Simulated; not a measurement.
Reactions of `C#C[CH](C)[SnH3]`.

Computed with an electronic-structure code on PBE0-D4/def2-TZVP structures; ΔE is electronic, products minus reactants. CCSD(T)/CBS adds triple-zeta CCSD(T) − MP2 to the extrapolated MP2 energy (def2 sets, frozen cores). This one scheme is used for every species, atoms too. Functionals use def2-TZVPP. Open shells (•) are unrestricted, without spin–orbit coupling. Spin–orbit coupling would lower the free atoms: a little for C; strongly for Sn. Elements past krypton have def2 core potentials. For Sn outer-core shells are correlated without core-valence functions, so the limit isn't a true one: a few kJ/mol of doubt a bond, and 10 to 20 or more in all where bonds break to atoms. One conformer a species, not always the lowest. Close contacts that the SMILES don't draw, and that count in the energies: Sn···O 2.65 Å in `CC(=O)[O][SnH3]`.

```tsv
reaction	CCSD(T)/CBS(def2) (kJ/mol)
`C#C[CH](C)[SnH3]` + H₂O → `[OH][SnH3]` + `C#CCC`	-28
`C#C[CH](C)[SnH3]` + HCl → `C[CH](Cl)[SnH3]` + `C#C`	48
`C#C[CH](C)[SnH3]` + `CC(=O)O` → `CC(=O)[O][SnH3]` + `C#CCC`	-66
`C#C[CH](C)[SnH3]` → 4 C• + 8 H• + Sn•	?
```

Question: Fill in the missing values. (An estimate is asked.)

Answer: Computed: `C#C[CH](C)[SnH3]` → 4 C• + 8 H• + Sn•: +4783.4 kJ/mol.

Largest T1 diagnostic: 0.016, for `CC(=O)[O][SnH3]`.

Wall times of runs on species here (2 to 13 atoms): PBE0-D4/def2-TZVPP single point (9 runs), 0.2 to 3.1 s each on 2 to 4 threads, plus one NVIDIA H100 GPU for one of the runs; PBE0-D4/def2-TZVP vibrational analysis (7 runs), 0.8 s to 2.5 min each on 2 to 4 threads. They ran on various AMD EPYC and Arm Neoverse processors (where recorded). Some hosts and some GPUs were shared with other jobs. The program was a development build.
